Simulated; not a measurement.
Ho IV, configuration [Xe] 4f8 6s2 (not the ground configuration).

Calculated with a radial shooting solver on a logarithmic mesh with Libxc functionals: Dirac Kohn-Sham, LDA (Slater exchange, Perdew-Wang correlation), spin-unpolarised, spherical densities, finite nucleus; open shells fill j = l - 1/2 first; Fermi nuclear charge, rms radius 5.2022 fm.

Energy parts (Ry):
part                       energy
total                 -25232.3293
kinetic                27754.0628
electron-nucleus      -62079.8328
Hartree                 9615.8832
exchange-correlation    -522.4425

Orbitals (lengths in bohr, moments of r in powers of bohr; r(max) is where P^2 peaks):
orbital,occ.,eigenvalue (Ry),<r^2>,<1/r>,<r^4>,r(max),small-component weight
1s1/2,2,-4073.936,0.0005891,75.97,9.281e-07,0.01312,6.26e-02
2s1/2,2,-684.7285,0.009124,18.23,0.0001445,0.07486,1.39e-02
2p1/2,2,-652.2090,0.006588,18.22,0.00008858,0.05626,1.40e-02
2p3/2,4,-589.3160,0.007810,15.88,0.0001197,0.06239,1.29e-02
3s1/2,2,-156.3815,0.06044,6.664,0.005523,0.2117,4.47e-03
3p1/2,2,-142.1036,0.05598,6.585,0.004966,0.1991,4.42e-03
3p3/2,4,-128.9783,0.06289,5.987,0.006215,0.2120,4.10e-03
3d3/2,4,-104.3699,0.04969,5.872,0.004398,0.1675,3.99e-03
3d5/2,6,-101.5013,0.05160,5.726,0.004713,0.1711,3.90e-03
4s1/2,2,-34.28441,0.3020,2.805,0.1325,0.4836,1.45e-03
4p1/2,2,-28.60247,0.3149,2.700,0.1481,0.4859,1.37e-03
4p3/2,4,-25.60426,0.3521,2.494,0.1850,0.5131,1.26e-03
4d3/2,4,-16.20621,0.3939,2.283,0.2503,0.5157,1.09e-03
4d5/2,6,-15.65503,0.4080,2.232,0.2685,0.5244,1.06e-03
4f5/2,6,-4.27670,0.6307,1.777,0.9003,0.5055,7.05e-04
4f7/2,2,-4.18960,0.6453,1.757,0.9447,0.5101,6.93e-04
5s1/2,2,-6.98948,1.624,1.118,3.820,1.098,3.41e-04
5p1/2,2,-5.29568,1.954,1.010,5.686,1.178,2.86e-04
5p3/2,4,-4.81616,2.201,0.9404,7.212,1.250,2.56e-04
5d3/2,0,-2.50225,3.816,0.7061,23.26,1.548,1.50e-04
5d5/2,0,-2.44806,3.955,0.6919,24.94,1.577,1.45e-04
6s1/2,2,-2.08782,8.457,0.4675,100.1,2.564,7.77e-05
6p1/2,0,-1.65311,10.86,0.4117,165.7,2.902,6.28e-05
6p3/2,0,-1.56485,11.88,0.3925,197.4,3.051,5.87e-05

The highest occupied level is 6s1/2 at -28.406 eV. The configuration is held as typed, so some empty levels lie below it. Summed over all electrons, <r^2> = 45.67 bohr^2, which gives a Langevin (diamagnetic) susceptibility term of -36.2 x 10^-6 cm^3/mol. The density falls to 0.001 e/bohr^3 at r = 4.17 bohr. The electron density at the nucleus is 8.024e+05 e/bohr^3.

Run time: the calculation behind this took 0.13 s (wall time) on one thread (processor not recorded).
